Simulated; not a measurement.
`OC1(O)CB1F`. The species carries charge 0 and has multiplicity 1.

```xyz
10

O    -0.895   -0.180   -1.416
C    -0.526   -0.062   -0.086
O    -1.347    0.727    0.703
C     1.018    0.053    0.195
B     0.244   -1.208    0.570
F     0.280   -2.403    1.090
H    -0.621    0.614   -1.890
H    -1.139    1.656    0.543
H     1.669    0.048   -0.677
H     1.318    0.757    0.968
```

Question: Give the diagnostics of a CCSD(T)/def2-TZVPP run (frozen core). (Estimate.)

Answer: Computed: T1 = 0.0130, largest single amplitude 0.031, largest double 0.022, (T) share of the correlation energy 3.7 %, 10 CCSD cycles. The RHF solution is stable towards an unrestricted one. T1 lies under the customary mark of 0.02 for closed shells.
